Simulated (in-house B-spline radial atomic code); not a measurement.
Whole-atom quantities along the 29-electron series, configuration [Ar] 3d10 4s1. Computed with an all-electron radial atomic-structure program (B-spline basis): non-relativistic Hartree-Fock, average of the configuration, point nuclei.

For ions that NIST doesn't list, the configuration is carried over from the isoelectronic series.

This level leaves out relativity, spin-orbit splitting included, which matters for heavy ions.

| ion | Z | E/Z² (Eh) | Σ<r²> (bohr²) | n(0)/Z³ (bohr⁻³) | Lamb diamagnetic shielding (ppm) | repulsion over attraction |
| --- | --- | --- | --- | --- | --- | --- |
| Cf69+ | 98 | -2.6528 | 0.51655 | 0.722 | 9847.54 | 0.062769 |
| Es70+ | 99 | -2.6564 | 0.50445 | 0.72221 | 9955.17 | 0.062173 |
| Fm71+ | 100 | -2.6599 | 0.49277 | 0.72242 | 10062.8 | 0.061588 |
| Md72+ | 101 | ? | ? | ? | ? | ? |
| No73+ | 102 | -2.6668 | 0.47059 | 0.72283 | 10278 | 0.060451 |
| Lr74+ | 103 | -2.6701 | 0.46006 | 0.72302 | 10385.7 | 0.059898 |
| Rf75+ | 104 | -2.6734 | 0.44988 | 0.72322 | 10493.3 | 0.059354 |
| Db76+ | 105 | -2.6766 | 0.44004 | 0.72341 | 10600.9 | 0.05882 |
| Sg77+ | 106 | -2.6798 | 0.43052 | 0.7236 | 10708.5 | 0.058296 |
| Bh78+ | 107 | -2.6829 | 0.4213 | 0.72378 | 10816.1 | 0.057781 |
| Hs79+ | 108 | ? | ? | ? | ? | ? |
| Mt80+ | 109 | -2.6889 | 0.40374 | 0.72414 | 11031.4 | 0.056777 |
| Ds81+ | 110 | -2.6919 | 0.39537 | 0.72431 | 11139 | 0.056288 |
| Rg82+ | 111 | -2.6948 | 0.38726 | 0.72449 | 11246.6 | 0.055807 |
| Cn83+ | 112 | -2.6976 | 0.37939 | 0.72466 | 11354.3 | 0.055335 |
| Fl85+ | 114 | -2.7032 | 0.36437 | 0.72499 | 11569.5 | 0.054413 |
| Mc86+ | 115 | -2.7059 | 0.35719 | 0.72515 | 11677.1 | 0.053963 |
| Lv87+ | 116 | -2.7085 | 0.35022 | 0.7253 | 11784.7 | 0.053521 |
| Ts88+ | 117 | ? | ? | ? | ? | ? |
| Og89+ | 118 | -2.7137 | 0.33688 | 0.72561 | 12000 | 0.052657 |

Problem. Fill in the row of Md72+.

Solution. E/Z² (Eh): -2.6634; Σ<r²> (bohr²): 0.48149; n(0)/Z³ (bohr⁻³): 0.72263; Lamb diamagnetic shielding (ppm): 10170.4; repulsion over attraction: 0.061014.

Problem. Fill in the row of Hs79+.

Solution. E/Z² (Eh): -2.6859; Σ<r²> (bohr²): 0.41238; n(0)/Z³ (bohr⁻³): 0.72396; Lamb diamagnetic shielding (ppm): 10923.8; repulsion over attraction: 0.057275.

Problem. Fill in the row of Ts88+.

Solution. E/Z² (Eh): -2.7111; Σ<r²> (bohr²): 0.34345; n(0)/Z³ (bohr⁻³): 0.72546; Lamb diamagnetic shielding (ppm): 11892.4; repulsion over attraction: 0.053085.

Problem. With what power of Z does the column «Σ<r²> (bohr²)» change over this range?

Solution. A fit of the logarithm of its size against log Z from Z = 98 to 118 has slope -2.30. Unscreened non-relativistic hydrogenic orbitals would give -2.

Timing: 20 timed runs behind this needed 0.03 to 0.09 s of wall time each (median 0.05 s), on one thread (processor not recorded).
